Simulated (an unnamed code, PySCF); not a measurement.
C2H9Cl2NSi2 (SMILES CN(C)[Si]([SiH3])(Cl)Cl), singlet, at a GFN2-xTB geometry, with bond 11-3 at 2.4 times its length. Base run: PySCF with CASSCF(2,4)/STO-3G.

Here is a job for PySCF.
```python
from pyscf import gto, scf, mcscf
import numpy

mol = gto.Mole()
mol.atom = '''
    C    -0.469706    2.446612    0.523524
    N    -0.941358    1.107440    0.259822
    C    -2.334826    1.095490   -0.131119
    Si    0.145149   -0.196592   -0.024621
    Si    2.001933   -0.030680    1.339424
    Cl    0.660936   -0.324753   -2.011391
    Cl   -0.942089   -1.883731    0.326791
    H    -1.085793    2.906868    1.300590
    H     0.562805    2.422900    0.864508
    H    -0.526976    3.071303   -0.374829
    H    -2.707695    2.419169   -2.371325
    H    -2.937678    1.563383    0.651393
    H    -2.676176    0.073816   -0.268946
    H     2.681731   -1.319017    1.473781
    H     1.641437    0.428624    2.682483
    H     2.967992    0.926442    0.793347
'''
mol.basis = 'sto-3g'
mol.charge = 0
mol.spin = 0
mol.verbose = 4
mol.build()

mf = scf.RHF(mol)
mf.kernel()
mc = mcscf.CASSCF(mf, 4, 2)
mc.fix_spin_(ss=0.0)
mc.kernel()
occ = numpy.linalg.eigvalsh(mc.fcisolver.make_rdm1(mc.ci, mc.ncas, mc.nelecas))[::-1]
ss = mc.fcisolver.spin_square(mc.ci, mc.ncas, mc.nelecas)[0]
print('natural occupations', occ.round(4), ' <S^2>', round(ss, 4))
```

Programs used: unnamed code, PySCF; a row that names a program was run with it.

Each row names what was changed in the base input (with any setting that the change needs).

```json
[
 {"change": "base", "ΔE vs base (kcal/mol)": "0.000", "natural occupations": "1.30 0.70 0.00 0.00", "<S^2> of the state": "0.00"},
 {"change": "solver = newton", "ΔE vs base (kcal/mol)": "-0.003", "natural occupations": "1.30 0.70 0.00 0.00", "<S^2> of the state": "0.00"},
 {"change": "orbitals = fixed (CASCI); correction = SC-NEVPT2", "ΔE vs base (kcal/mol)": "[?]", "natural occupations": "[?]", "<S^2> of the state": "0.00"},
 {"change": "correction = SC-NEVPT2", "ΔE vs base (kcal/mol)": "[?]", "natural occupations": "1.30 0.70 0.00 0.00", "<S^2> of the state": "0.00"},
 {"change": "fix_spin_ = off", "ΔE vs base (kcal/mol)": "0.000", "natural occupations": "1.30 0.70 0.00 0.00", "<S^2> of the state": "0.00"},
 {"change": "active space = 6 electrons, 7 orbitals", "ΔE vs base (kcal/mol)": "[?]", "natural occupations": "[?]", "<S^2> of the state": "0.00"},
 {"change": "conv_tol = 1e-5", "ΔE vs base (kcal/mol)": "0.000", "natural occupations": "1.30 0.70 0.00 0.00", "<S^2> of the state": "0.00"},
 {"change": "active space = 4 electrons, 3 orbitals", "ΔE vs base (kcal/mol)": "-0.064", "natural occupations": "2.00 1.30 0.70", "<S^2> of the state": "0.00"},
 {"change": "active space = 2 electrons, 3 orbitals", "ΔE vs base (kcal/mol)": "0.000", "natural occupations": "1.30 0.70 0.00", "<S^2> of the state": "0.00"},
 {"change": "code = unnamed", "ΔE vs base (kcal/mol)": "0.018", "natural occupations": "-", "<S^2> of the state": "-"},
 {"change": "code = unnamed; correction = SC-NEVPT2, all electrons", "ΔE vs base (kcal/mol)": "-140.0", "natural occupations": "-", "<S^2> of the state": "-"}
]
```

**Question.** Some entries are withheld; supply them.

**Answer.** 
- orbitals = fixed (CASCI); correction = SC-NEVPT2, ΔE vs base (kcal/mol): -143.6
- orbitals = fixed (CASCI); correction = SC-NEVPT2, natural occupations: 1.34 0.66 0.00 0.00
- correction = SC-NEVPT2, ΔE vs base (kcal/mol): -140.9
- active space = 6 electrons, 7 orbitals, ΔE vs base (kcal/mol): -12.51
- active space = 6 electrons, 7 orbitals, natural occupations: 1.99 1.98 1.30 0.70 0.02 0.01 0.00

Active orbitals are taken around the Fermi level unless the row says otherwise; CASSCF can end in different local minima, and two programs can end on different orbitals. State-averaged rows give the lowest state.

The unnamed code warned in this series: the state or the total is in doubt.
